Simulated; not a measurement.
CH$_{6}$OS$_{2}$Si (`CS[SiH](O)S`), relaxed with RKS PBE-D4/def2-SVP from a rough embedded geometry. The force threshold is 0.03 eV/Å; the program also tests the step.

The species carries charge 0 and has multiplicity 1.

Start:

```xyz
11

C    -0.554    0.052    1.941
S    -0.952   -0.719    0.425
Si    0.559   -0.006   -0.909
O     0.401    1.541   -1.094
S     0.160   -0.850   -2.855
H    -0.531    1.174    1.874
H    -1.223   -0.230    2.736
H     0.510   -0.241    2.277
H     1.901   -0.441   -0.398
H    -0.368    1.863   -1.582
H     0.098   -2.142   -2.415
```

```csv
step,energy (eV),largest force (eV/Å),largest move (Å)
1,-32703.8510,2.890,0.000
2,-32704.1956,1.913,0.167
3,-32704.2958,0.456,0.106
4,-32704.3239,0.216,0.047
5 (rejected),-32704.3179,0.469,0.138
6,-32704.3343,0.036,0.068
7,-32704.3370,0.067,0.054
8,-32704.3391,0.162,0.077
9,-32704.3406,0.121,0.043
10,-32704.3415,0.165,0.059
11,-32704.3423,0.074,0.011
12,-32704.3423,0.024,0.023
```

End:

```xyz
11

C    -0.473   -0.026    1.940
S    -1.039   -0.721    0.333
Si    0.526    0.046   -0.928
O     0.462    1.692   -1.238
S     0.309   -1.022   -2.795
H    -0.433    1.080    1.902
H    -1.218   -0.332    2.699
H     0.518   -0.427    2.225
H     1.846   -0.114   -0.239
H    -0.341    1.972   -1.716
H    -0.156   -2.148   -2.184
```

Hardware: 4 threads of an Arm Neoverse V1 on a shared host. Wall time 17 s, peak host memory 0.16 GiB.
